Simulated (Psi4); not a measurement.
Intended: Br$_{4}$Ta (SMILES [Br][Ta+]([Br])([Br])[Br]), charge +1, singlet, at a GFN2-xTB geometry (such geometries of metal compounds can be far from the true shape) (the multiplicity is a formal guess) (core potentials on Ta), HF/def2-SV(P) (Psi4).

Psi4 was given this input:
```
memory 2 GB

molecule mol {
1 1
Ta    0.000000    0.000000   -0.000000
Br    1.897817   -0.590202   -1.312608
Br    0.663194    0.289880    2.269169
Br   -0.931896    2.032515   -0.820632
Br   -1.629115   -1.732193   -0.135929
}

set {
  basis def2-sv(p)
  reference rhf
}

enrgy('scf')
print_variables()
```

What the program printed (banner, timings and long lists left out):

```
Traceback (most recent call last):
  File "psi4", line 375, in <module>
  File "<string>", line 26, in <module>

NameError: name 'enrgy' is not defined

Printing out the relevant lines from the Psithon --> Python processed input file:
    Br   -1.629115   -1.732193   -0.135929
    ""","mol")
    core.IO.set_default_namespace("mol")
    core.set_global_option("BASIS", "def2-sv(p)")
    core.set_global_option("REFERENCE", "rhf")
--> enrgy('scf')
    print_variables()

!--------------------------------!
!                                !
!  name 'enrgy' is not defined   !
!                                !
!--------------------------------!
```

Diagnose this run.

The driver's name is misspelt. The program stops before any SCF cycle: `NameError: name 'enrgy' is not defined`. Mend: energy(...).
```diff
-enrgy('scf')
+energy('scf')
 print_variables()
```
The mended run converges to -10344.71873 Eh.
